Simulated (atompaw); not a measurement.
**Plane-wave convergence, PAW (atompaw) potential for Ac (Z = 89)**

```json
{"Element": "Ac", "Generator": "atompaw 4.2.0.5", "Type": "PAW", "Functional": "PBEsol", "Relativity": "scalar-relativistic", "Frozen core": "[Xe] 4f14 5d10", "Valence charge": "11", "Reference configuration": "6s2 6p6 6d1 7s2 7p0", "Partial waves": "6s (bound): rc 2.05 bohr; 7s (bound): rc 3.00 bohr; 6p (bound): rc 3.00 bohr; 7p (bound, empty): rc 3.00 bohr; 6d (bound): rc 3.00 bohr; 6d channel at 1.3 Ry: rc 3.00 bohr; 5f channel at -0.1 Ry: rc 3.00 bohr", "Local potential": "ultrasoft scheme with l = 4 at 0 Ry, radius 2.00 bohr", "Core correction": "smooth core density matched at 2.46 bohr", "Augmentation charge": "sinc compensation charge, radius 2.60 bohr; PAW radius 3.00 bohr; waves and projectors: custom polynom2 7 10 vanderbiltortho"}
```

The pseudo-atom Hamiltonian at the reference potential is diagonalised in spherical Bessel functions j_l(qr) that vanish at 20 bohr, with q² up to the cutoff. All-electron valence levels (Ry): 6s -2.9876, 7s -0.2921, 6p -1.4802, 7p -0.0856, 6d -0.1668.

How do the lowest levels (Ry) of each channel move with the cutoff, and are there ghosts?

| cutoff (Ry) | s #1 | s #2 | s #3 | p #1 | p #2 | p #3 | d #1 | f #1 | Σ f·Δε (mRy) |
| --- | --- | --- | --- | --- | --- | --- | --- | --- | --- |
| 8 | -2.9869 | -0.2916 | 0.0019 | -1.4666 | -0.0840 | 0.0503 | -0.1591 | 0.0363 | 92.0 |
| 12 | -2.9872 | -0.2918 | 0.0017 | -1.4768 | -0.0852 | 0.0500 | -0.1657 | 0.0308 | 23.0 |
| 18 | -2.9875 | -0.2920 | -0.0010 | -1.4790 | -0.0854 | 0.0499 | -0.1662 | 0.0131 | 8.5 |
| 30 | -2.9876 | -0.2921 | -0.1680 | -1.4800 | -0.0855 | 0.0498 | -0.1667 | 0.0118 | 1.8 |
| 40 | -2.9876 | -0.2921 | -0.2139 | -1.4801 | -0.0855 | 0.0498 | -0.1668 | 0.0110 | 1.0 |
| 50 | -2.9876 | -0.2921 | -0.2166 | -1.4802 | -0.0855 | 0.0498 | -0.1668 | 0.0108 | 0.4 |
| 400 | -2.9876 | -0.2921 | -0.2170 | -1.4802 | -0.0855 | 0.0498 | -0.1668 | 0.0105 | 0.0 |

Result: ghost state, extra bound levels that the all-electron valence spectrum of the same l lacks: s at -2.95 eV (a true bound ghost makes a file unfit for plane-wave use); 10 mRy is reached at 18 Ry and 1 mRy at 40 Ry.

Timing: the atompaw run behind this needed 32 s on one thread (processor not recorded).
